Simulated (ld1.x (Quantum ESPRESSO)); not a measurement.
## Fr (Z = 87) ultrasoft: all-electron and pseudo phase curves

ld1.x (Quantum ESPRESSO) 7.5 input, shortened:

```
&input
   title='Fr', zed=87., rel=1, dft='PBE', iswitch=3,
   config='[Rn] 6d0 7s0 7p0'
 /
 &inputp
   pseudotype=3, tm=.true., lloc=-2, rcloc=3.05,
   nlcc=.false.
 /
6
6S  1  0   2.00   0.00  2.30  3.15  0.0
7S  2  0   0.00   0.00  2.30  3.15  0.0
6P  2  1   6.00   0.00  2.85  3.15  0.0
7P  3  1   0.00   0.00  2.85  3.15  0.0
6D  3  2   0.00   0.00  4.05  4.45  0.0
6D  3  2   0.00   1.00  4.05  4.45  0.0
 &test
   configts(1)='6s2 6p6 6d0 7s0 7p0'
 /
```

The phase is arctan(r·u′/u) with u = r·R(r), unwrapped; energies in Ry, scanned from -4 to 5 Ry. A pole is an energy at which the radial function vanishes at the test radius. The pseudo phase is shifted by a multiple of π to meet the all-electron one at the reference energy, and phase errors are pseudo minus all-electron; the curves can meet again beyond the range given. Levels narrower than the energy grid can be missing from the lists of poles.

| channel | radius (bohr) | reference energy (Ry) | poles, all-electron | poles, pseudo | unbroken range about the reference energy with phases within 0.05 rad | phase error 1 Ry above the reference energy (rad) |
| --- | --- | --- | --- | --- | --- | --- |
| s | 4.84 | -0.44 | -2.47, 0.12, 2.83 | -2.47, 0.11, 0.51, 4.20 | not even at the reference energy | -3.015 |
| p | 4.84 | -0.25 | -1.26, 0.80, 3.76 | -1.26, -0.83, 1.42 | not even at the reference energy | +0.132 |
| d | 4.84 | -0.30 | -0.03, 2.00 | 0.00, 1.90, 3.98 | below 0.2 | +0.519 |

A Bessel basis up to 400 Ry misses an occupied level by 0.40 Ry, so cutoffs and ghosts were not judged.

Phases in the p channel:

```csv
E (Ry),all-electron,pseudo
-4.00,1.460,4.601
-3.52,1.451,4.593
-3.04,1.440,4.582
-2.56,1.425,4.566
-2.08,1.402,4.543
-1.60,1.354,4.496
-1.12,-1.756,1.380
-0.64,-1.924,-1.846
-0.16,-2.909,-2.250
0.32,-4.519,-4.183
0.80,-4.712,-4.585
1.28,-4.819,-4.692
1.76,-5.021,-4.755
2.24,-7.028,-4.815
2.72,-7.689,-4.912
3.20,-7.795,-5.271
3.68,-7.847,-7.297
4.16,-7.888,-7.671
4.64,-7.938,-7.763
```

The run behind this took 4.9 s (wall time) on one thread (processor not recorded).
